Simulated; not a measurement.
Problem. These are the eigenvalues of the occupied orbitals of an atom or ion with whole-number occupations (eV). Calculated with a radial shooting solver on a logarithmic mesh with Libxc functionals: scalar-relativistic Kohn-Sham, r2SCAN, spin-polarised, spherical densities, finite nucleus; meta-GGA in the generalised Kohn-Sham scheme; Fermi nuclear charge, rms radius of each element as measured or else 0.836 A^(1/3) + 0.57 fm.

1s up: -146535.8
1s down: -146535.8
2s up: -31425.13
2s down: -31422.48
2p up: -26006.19
2p down: -26003.87
3s up: -10832.34
3s down: -10831.44
3p up: -9334.708
3p down: -9333.597
3d up: -8238.127
3d down: -8236.008
4s up: -5148.968
4s down: -5142.363
4p up: -4598.018
4p down: -4591.522
4d up: -4157.884

Which element is it, and in what charge state? The configuration may be excited. Open shells, if any, are filled with parallel spins first.

Solution. Z = 100, fermium, charge +63: Fm63+ in [Kr] 4d1. The list shows which subshells hold electrons but not how many an open one holds; the 1s level, -5385.1 hartree, gives Z - s = 103.8 by -(Z - s)^2/2, which with screening and relativity narrows Z to a few neighbours, and the depths of the outer levels then fix element, charge and occupations together.

The calculation behind this took 0.18 s (wall time) on one thread (processor not recorded).
